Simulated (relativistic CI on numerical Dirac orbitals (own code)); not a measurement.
## Inner-shell lines of Cs22+

These numbers are calculated, not measured: Dirac-Coulomb-Breit CI, separate exchange-only KLI orbitals for each configuration, model QED (radiative potential, 1s self-energy scaled to tabulated hydrogen-like ionisation energies), valence Slater integrals scaled by 0.85 (own radial code, finite nucleus).

Configuration list (outside the closed core [Ne] 3s2 3d10): 3p6 4s2 4p3, 3p5 4s2 4p3 4d, 3p5 4s2 4p3 5s, 3p5 4s2 4p3 5d, 3p6 4s 4p4, 3p5 4s 4p4 5s. Levels of other configurations are missing.

The table holds the strongest lines. The upper levels have an inner-shell vacancy. Auger decay, open to those above the ionisation limit, is not computed, and radiative decays to configurations outside the model are missing too. Absolute energies can be off by a few tenths of a per cent, so close lines can change order. LS names give the leading component, which can be well under half, for lower levels too. Brackets number the levels in order of energy.

| E (eV) | Upper | Lower | A (s⁻¹) | gA (s⁻¹) |
| --- | --- | --- | --- | --- |
| 1013.18 | 3p5 4s2 4p3 4d 2D_3/2 [30] | 3p6 4s2 4p3 2P°_3/2 [1] | 4.48e+12 | 1.79e+13 |
| 1013.51 | 3p5 4s2 4p3 4d 4P_5/2 [62] | 3p6 4s2 4p3 2D°_3/2 [2] | 9.92e+12 | 5.95e+13 |
| 1014.43 | 3p5 4s2 4p3 4d 2F_7/2 [75] | 3p6 4s2 4p3 2D°_5/2 [3] | 7.40e+12 | 5.92e+13 |
| 1014.66 | 3p5 4s2 4p3 4d 4D_7/2 [76] | 3p6 4s2 4p3 2D°_5/2 [3] | 2.37e+12 | 1.89e+13 |
| 1014.86 | 3p5 4s2 4p3 4d 2D_5/2 [32] | 3p6 4s2 4p3 2P°_3/2 [1] | 9.26e+12 | 5.56e+13 |
| 1015.11 | 3p5 4s2 4p3 4d 2D_3/2 [33] | 3p6 4s2 4p3 2P°_3/2 [1] | 5.85e+12 | 2.34e+13 |
| 1015.53 | 3p5 4s2 4p3 4d 2D_5/2 [79] | 3p6 4s2 4p3 2D°_5/2 [3] | 5.09e+12 | 3.06e+13 |
| 1016.41 | 3p5 4s2 4p3 4d 2D_5/2 [128] | 3p6 4s2 4p3 2P°_3/2 [5] | 7.24e+12 | 4.35e+13 |
| 1016.47 | 3p5 4s2 4p3 4d 2D_3/2 [98] | 3p6 4s2 4p3 2P°_1/2 [4] | 9.41e+12 | 3.76e+13 |
| 1018.12 | 3p5 4s2 4p3 4d 2D_3/2 [132] | 3p6 4s2 4p3 2P°_3/2 [5] | 9.62e+12 | 3.85e+13 |
| 1019.79 | 3p5 4s2 4p3 4d 2P_3/2 [94] | 3p6 4s2 4p3 2D°_5/2 [3] | 5.84e+12 | 2.34e+13 |
| 1079.12 | 3p5 4s2 4p3 4d 2D_5/2 [170] | 3p6 4s2 4p3 2D°_5/2 [3] | 2.74e+12 | 1.64e+13 |
| 1080.82 | 3p5 4s2 4p3 4d 4P_5/2 [149] | 3p6 4s2 4p3 2P°_3/2 [1] | 4.88e+12 | 2.93e+13 |
| 1082.30 | 3p5 4s2 4p3 4d 2F_7/2 [176] | 3p6 4s2 4p3 2D°_5/2 [3] | 5.11e+12 | 4.09e+13 |
| 1092.63 | 3p5 4s2 4p3 4d 2D_5/2 [214] | 3p6 4s2 4p3 2P°_3/2 [5] | 3.30e+12 | 1.98e+13 |
| 1270.23 | 3p5 4s2 4p3 5d 2D_5/2 [277] | 3p6 4s2 4p3 2P°_3/2 [1] | 3.26e+12 | 1.96e+13 |
| 1270.59 | 3p5 4s2 4p3 5d 4P_5/2 [320] | 3p6 4s2 4p3 2D°_3/2 [2] | 3.55e+12 | 2.13e+13 |
| 1270.75 | 3p5 4s2 4p3 5d 2F_7/2 [350] | 3p6 4s2 4p3 2D°_5/2 [3] | 3.35e+12 | 2.68e+13 |
| 1271.00 | 3p5 4s2 4p3 5d 2P_3/2 [354] | 3p6 4s2 4p3 2D°_5/2 [3] | 5.82e+12 | 2.33e+13 |
| 1271.02 | 3p5 4s2 4p3 5d 2D_5/2 [355] | 3p6 4s2 4p3 2D°_5/2 [3] | 4.92e+12 | 2.95e+13 |

The run behind this took 0.89 s of wall time on one thread (processor not recorded).
